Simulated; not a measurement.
At XLI, 45 electrons, occupied as [Kr] 4d9 (the NIST ground configuration).

Calculated with a radial shooting solver on a logarithmic mesh with Libxc functionals: Dirac Kohn-Sham, PBE, spin-unpolarised, spherical densities, point nucleus; open shells are shared between the two j in proportion to 2j + 1.

Energy parts (eV):
total: -597670.95
kinetic: 710680.31
electron-nucleus: -1441323.89
Hartree: 142360.16
exchange-correlation: -9387.52

Orbitals (lengths in bohr, moments of r in powers of bohr; r(max) is where P^2 peaks):
orbital,occ.,eigenvalue (eV),r(max),<r>,small-component weight
1s1/2,2,-97482.25,0.009289,0.01528,1.06e-01
2s1/2,2,-19072.22,0.05453,0.06356,2.47e-02
2p1/2,2,-18402.25,0.03965,0.05197,2.47e-02
2p3/2,4,-15802.56,0.04772,0.06127,2.15e-02
3s1/2,2,-5942.252,0.1532,0.1643,8.46e-03
3p1/2,2,-5643.819,0.1425,0.1549,8.39e-03
3p3/2,4,-5048.725,0.1584,0.1713,7.49e-03
3d3/2,4,-4569.743,0.1227,0.1484,7.33e-03
3d5/2,6,-4444.597,0.1270,0.1533,7.10e-03
4s1/2,2,-2536.741,0.3315,0.3397,3.45e-03
4p1/2,2,-2405.442,0.3268,0.3365,3.37e-03
4p3/2,4,-2225.645,0.3539,0.3626,3.07e-03
4d3/2,3.6,-2017.471,0.3381,0.3522,2.91e-03
4d5/2,5.4,-1980.592,0.3455,0.3595,2.84e-03

The highest occupied level is 4d5/2 at -1980.6 eV. Summed over all electrons, <r^2> = 2.980 bohr^2, which gives a Langevin (diamagnetic) susceptibility term of -2.36 x 10^-6 cm^3/mol. For comparison, the ionisation energy in NIST's Atomic Spectra Database is 2007 eV (theoretical). In exact Kohn-Sham theory the highest level is minus the ionisation energy, but local and semilocal functionals leave it too shallow, through self-interaction and a potential that decays too fast; potentials with the right tail come closer.

Beside tabulated values, note that spin-unpolarised runs miss the spin-polarisation part of the exchange energy of open shells.

Time and hardware: the calculation behind this needed 0.12 s of wall time on one thread (processor not recorded).
